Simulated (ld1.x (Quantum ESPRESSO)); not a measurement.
Pseudopotential generation for Co (Z = 27): TM, PBE, scalar-relativistic.

ld1.x (Quantum ESPRESSO) 7.5 was run on this input:

```
&input
   title='Co', zed=27., rel=1, dft='PBE', iswitch=3,
   config='[Ar] 3d7 4s2 4p0',
   nld=3, rlderiv=3.90, eminld=-3.0, emaxld=5.0, deld=0.02
 /
 &inputp
   pseudotype=2, tm=.true., lloc=0,
   nlcc=.false.,
   file_pseudopw='Co.UPF', file_wfcaegen='ae.wfc', file_wfcncgen='nc.wfc', file_beta='beta', file_chi='chi'
 /
3
4P  2  1   0.00   0.00  3.60  3.60  0.0
3D  3  2   7.00   0.00  1.30  1.30  0.0
4S  1  0   2.00   0.00  2.05  2.05  0.0
 &test
   configts(1)='3d7 4s2 4p0'
 /
```

Command:

```bash
ld1.x < Co.in > Co.out
```

The program printed (shortened: banner, matrices, multipoles, cross overlaps and the repeated all-electron block are left out):

```
[... start of the log left out ...]
     Ekin =    2822.267919 Ry,    1411.133959 Ha,   38398.911213 eV
     Encl =   -6674.713191 Ry,   -3337.356595 Ha,  -90814.099355 eV
     Eh   =    1184.776043 Ry,     592.388022 Ha,   16119.699266 eV
     Exc  =    -118.625623 Ry,     -59.312811 Ha,   -1613.983821 eV

     normalization and overlap integrals

     s(1S/1S) =  1.000000  <r> =   0.0562  <r2> =    0.0042  r(max) =   0.0366
     s(2S/2S) =  1.000000  <r> =   0.2555  <r2> =    0.0770  r(max) =   0.2131
     s(2P/2P) =  1.000000  <r> =   0.2250  <r2> =    0.0622  r(max) =   0.1723
     s(3S/3S) =  1.000000  <r> =   0.7736  <r2> =    0.6913  r(max) =   0.6648
     s(3P/3P) =  1.000000  <r> =   0.8160  <r2> =    0.7864  r(max) =   0.6816
     s(3D/3D) =  1.000000  <r> =   1.0711  <r2> =    1.5569  r(max) =   0.6648
     s(4S/4S) =  1.000000  <r> =   2.8937  <r2> =    9.7888  r(max) =   2.3202
     s(4P/4P) =  1.000000  <r> =   4.4224  <r2> =   23.7598  r(max) =   3.2517

     ------------------------ End of All-electron run ------------------------

     --------------------- Generating NC pseudopotential ---------------------

      Generating local pot.: lloc=0, matching radius rcloc =   2.0500

      Wfc   4P  rcut= 3.594  Using Troullier-Martins method

      Wfc   3D  rcut= 1.289  Using Troullier-Martins method

     ------------------- End of pseudopotential generation -------------------

     Computing logarithmic derivative in   3.89788

 %%%%%%%%%%%%%%%%%%%%%%%%%%%%%%%%%%%%%%%%%%%%%%%%%%%%%%%%%%%%%%%%%%%%%%%%%%%%%%
     Error in routine run_pseudo (1):
     Errors in PS-KS equation
 %%%%%%%%%%%%%%%%%%%%%%%%%%%%%%%%%%%%%%%%%%%%%%%%%%%%%%%%%%%%%%%%%%%%%%%%%%%%%%

     stopping ...
```

The run stopped because the pseudo-atom solver did not find the valence states with the expected number of nodes, which is the usual sign of a ghost state.

The run took about 0.39 s on one core of a shared server CPU.
